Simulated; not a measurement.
Two members of one family (Series InCl2X), computed with an electronic-structure code in the gas phase; def2 core potentials for In, no spin–orbit coupling. The two geometries come from different levels. Binding counts from free atoms in the multiplicity of their measured ground term, without zero-point energy. A dash marks a value that wasn't run or was left out as unsound. The structures are stationary points that may keep the symmetry of their start. Remarks come from the PBE and PBE0 runs and from stability tests at other levels; not every state was tested. HOMO above LUMO (over both spins in singlets and doublets, within one spin in higher multiplets; at PBE or PBE0), or a gap under 0.15 eV within one spin, warns that the state may not be the lowest or that an electron is smeared out.

First: InCl2(nPr) (singlet, charge 0, r2SCAN-D4/def2-SVP geometry).

```xyz
13

In   -1.5455    0.7225   -1.7581
Cl   -2.2216    2.9634   -2.0397
Cl   -1.7484   -0.4805   -3.7755
C    -0.7647   -0.1025    0.0818
C     0.7609   -0.0153    0.1657
C     1.2907   -0.6066    1.4717
H    -1.1137   -1.1469    0.1242
H    -1.2494    0.4539    0.9009
H     1.0878    1.0369    0.0835
H     1.2211   -0.5446   -0.6876
H     1.0150   -1.6690    1.5657
H     2.3893   -0.5369    1.5230
H     0.8784   -0.0745    2.3445
```

```
              level  HOMO (eV)  LUMO (eV)  gap (eV)  vertical IE (eV)  vertical triplet (eV)  binding per atom (eV)
   PBE-D4/def2-TZVP      -6.95      -2.62      4.33              9.47                   4.06                   3.76
r2SCAN-D4/def2-TZVP      -7.23      -2.42      4.81                 –                   4.20                   3.71
   PBE0-D4/def2-SVP      -8.06      -1.60      6.46                 –                      –                   3.74
  PBE0-D4/def2-TZVP      -8.14      -1.77      6.38              9.86                   4.42                   3.72
 PBE0-D4/def2-TZVPD      -8.17      -1.87      6.30                 –                      –                   3.72
```

Second: InCl2(OiPr) (singlet, charge 0, PBE0-D4/def2-SVP geometry).

Cartesian coordinates in Å:
```
In 1.339 1.807 -1.201
Cl 3.036 0.480 -2.105
Cl 1.548 4.117 -1.303
O -0.292 1.023 -0.399
C -0.412 -0.362 -0.125
C -1.820 -0.580 0.399
C 0.650 -0.824 0.860
H -0.296 -0.948 -1.060
H -1.966 -0.019 1.336
H -2.009 -1.646 0.593
H -2.557 -0.218 -0.332
H 1.661 -0.692 0.438
H 0.578 -0.245 1.795
H 0.539 -1.892 1.104
```

What does the change do? Estimate second minus first.


| level | Δ HOMO (eV) | Δ LUMO (eV) | Δ gap (eV) | Δ vertical IE (eV) | Δ vertical triplet (eV) | Δ binding per atom (eV) |
| --- | --- | --- | --- | --- | --- | --- |
| PBE-D4/def2-TZVP | 0.29 | -0.85 | -1.13 | 0.09 | -0.40 | 0.09 |
| r2SCAN-D4/def2-TZVP | 0.26 | -0.88 | -1.14 | – | -0.35 | 0.07 |
| PBE0-D4/def2-SVP | 0.05 | -0.89 | -0.93 | – | – | 0.06 |
| PBE0-D4/def2-TZVP | 0.00 | -0.84 | -0.84 | 0.04 | -0.38 | 0.06 |
| PBE0-D4/def2-TZVPD | 0.00 | -0.80 | -0.81 | – | – | 0.06 |

Remarks: gap within one spin near zero at PBE or PBE0 (+1 doublet), gap within one spin near zero at PBE or PBE0 (triplet).

Wall time of the runs: PBE0-D4/def2-SVP single point (2 runs, 13 to 14 atoms), 3.5 to 4.2 s each on 2 threads; PBE0-D4/def2-TZVPD single point (4 runs, 13 to 14 atoms), 6.5 to 9.5 s each on one NVIDIA H100 GPU, with 2 threads; PBE-D4/def2-TZVP single point (6 runs, 13 to 14 atoms), 3.9 to 10 s each on 2 threads, plus one NVIDIA H100 GPU for 3 of the runs; r2SCAN-D4/def2-TZVP single point (4 runs, 13 to 14 atoms), 8 to 21 s each on 2 threads, plus one NVIDIA H100 GPU for 2 of the runs; PBE0-D4/def2-TZVP single point (6 runs, 13 to 14 atoms), 7 to 25 s each on 2 threads, plus one NVIDIA H100 GPU for 3 of the runs; r2SCAN-D4/def2-SVP relaxation (13 atoms), 16 s on 2 threads; PBE0-D4/def2-SVP relaxation (14 atoms), 56 s on 2 threads. They ran on 2 threads of AMD EPYC 7R13, plus one NVIDIA H100 GPU for 12 of the runs. This isn't a like-for-like benchmark. The hosts and some GPUs were shared, and the program was a development build.
